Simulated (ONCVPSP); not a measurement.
# Debugging a pseudopotential input (Po, ONCVPSP 4.0.1)

Command:

```bash
oncvpsp.x < Po.dat > Po.out
```

Input:

```
# ATOM AND REFERENCE CONFIGURATION
# atsym  z   nc   nv     iexc    psfile
  Po 84.00   10    5        4      upf
#
#   n    l    f
    1    0    2.00
    2    0    2.00
    2    1    6.00
    3    0    2.00
    3    1    6.00
    3    2   10.00
    4    0    2.00
    4    1    6.00
    4    2   10.00
    4    3   14.00
    5    0    2.00
    5    1    6.00
    5    2   10.00
    6    0    2.00
    6    1    1.00
#
# PSEUDOPOTENTIAL AND OPTIMIZATION
# lmax
    2
#
#   l,   rc,      ep,       ncon, nbas, qcut
    0    1.30    0.00    5    9    7.80
    1    1.60    0.00    3    7   10.40
    2    1.25    0.00    3    7    7.70
#
# LOCAL POTENTIAL
# lloc, lpopt,  rc(5),   dvloc0
    4    3    0.80    0.00
#
# VANDERBILT-KLEINMAN-BYLANDER PROJECTORs
# l, nproj, debl
    0    2    2.20
    1    2    3.00
    2    2    2.00
#
# MODEL CORE CHARGE
# icmod, fcfact, rcfact
    1    0.55    0.00
#
# LOG DERIVATIVE ANALYSIS
# epsh1, epsh2, depsh
   -9.00    5.00    0.04
#
# OUTPUT GRID
# rlmax, drl
    6.00    0.00
#
# TEST CONFIGURATIONS
# ncnf
    4
# nvcnf
#   n    l    f
    5
    5    0    2.00
    5    1    6.00
    5    2   10.00
    6    0    2.00
    6    1    4.00
#
    5
    5    0    2.00
    5    1    6.00
    5    2   10.00
    6    0    2.00
    6    1    3.00
#
    5
    5    0    2.00
    5    1    6.00
    5    2   10.00
    6    0    2.00
    6    1    2.00
#
    5
    5    0    2.00
    5    1    6.00
    5    2   10.00
    6    0    0.00
    6    1    6.00
#
```

This is an input that runs to its end, with one change: drl set to zero. The unchanged file is no sound one. Note: no bound ghost flagged; GHOST(+) flagged for s at 61.2 eV.

**Question.** How does the run end?

**Answer.** The program refuses the input: "test_data: must have drl > 0.0".

```
ONCVPSP  (Optimized Norm-Conservinng Vanderbilt PSeudopotential)
scalar-relativistic version 4.0.1

test_data: must have drl > 0.0
ERROR: test_data found   1 ERROR; stopping
```
